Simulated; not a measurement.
Question: Charge is removed step by step from the 6p down level of the hassium ion Hs+, starting from [Hg] 5f14 6p(up 3, down 3) 6d5 7s2. All-electron calculation, scalar-relativistic Kohn-Sham, PBEsol, spin-polarised, spherical densities, point nucleus; open shells are filled with parallel spins first (spin-orbit coupling, left out, can overturn this in heavy ions). Program: a radial shooting solver on a logarithmic mesh with Libxc functionals. At the starting occupation the eigenvalue is -55.506 eV. Estimate the energy to remove one whole electron from this level, the eigenvalue at the end, and how far E(n) bends from a straight line.

Answer: Delta-SCF 61.553 eV; final eigenvalue -68.000 eV; the deviation from the straight line is -1.562 eV at 0.5 electron removed, the largest on the grid computed. Slater's transition state (half an electron removed) gives 61.606 eV. Integrating minus the eigenvalue over the occupation (Janak's theorem) gives 61.655 eV. In this scalar-relativistic scheme the density is built from large components alone, so the theorem holds only approximately. The mean slope of the eigenvalue, de/dn, is 12.5 eV per electron.

Cost: 5 timed runs behind this needed 0.51 to 0.52 s of wall time each (median 0.51 s), on one thread (processor not recorded).
